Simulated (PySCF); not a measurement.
Molecule: SMILES [BH2-]1[NH2+][BH-](Br)[NH2+]1, B$_{2}$BrH$_{7}$N$_{2}$.

Bonds (- single, = double, # triple, : aromatic): Br1-B2, B2-N3, N3-B4, B4-N5, N5-B2. B2 carries H6; N3 carries H7, H8; B4 carries H9, H10; N5 carries H11, H12. Formal charges: B2 -1, N3 +1, B4 -1, N5 +1. H8, H9, H11 are cis to Br1 on the ring; H7, H10, H12 are trans to Br1 on the ring.

Frames of a GFN2-xTB Langevin trajectory at 200 K; GIAO PBE0/pcSseg-1 shieldings in PySCF 2.14.0 with density-fitted response routines, gas phase, non-relativistic; equivalent atoms averaged within each frame.

References, each an isolated molecule treated in the same way: HBr for $^{79}$Br (σref 2622.05); BF3·OEt2 for $^{11}$B (σref 100.07); NH3 for $^{15}$N (σref 267.73); $^{1}$H (σref 31.72) vs TMS. The references are static minima.

How do the shifts (ppm) fluctuate along the trajectory?

Answers


```tsv
time (fs)	Br1	B2	B4	N3/N5	H6	H9	H10	H7/H12	H8/H11
optimised geometry	92	-7.0	-16.9	46.0	4.17	3.28	3.24	2.41	2.01
250	65	-6.2	-14.6	46.4	4.60	3.83	3.78	3.18	1.90
425	116	-4.6	-17.1	65.0	3.76	3.48	2.64	3.35	2.25
625	206	-6.8	-16.9	38.9	4.49	4.12	3.51	2.21	2.92
800	108	-2.3	-14.6	48.5	4.94	3.46	3.57	2.33	2.52
1000	124	-8.2	-14.7	50.0	4.37	4.04	3.18	2.87	1.39
mean of frames	124	-5.6	-15.6	49.8	4.43	3.78	3.34	2.79	2.20
standard deviation	51	2.2	1.3	9.5	0.43	0.31	0.44	0.50	0.58
```

5 frames give an uncertainty of the mean of about the standard deviation over 2.2 at best, since frames this close in time may not be independent; classical motion lacks zero-point vibration, and the reference would need the same averaging.

Timing: 6 timed runs behind this (PBE0/pcSseg-1 NMR shielding; inputs of 12 atoms) took 13 to 14 s of wall time each (median 13 s), on one thread of Intel Xeon Platinum 8488C (where recorded). Some hosts were shared, so the times are rough.
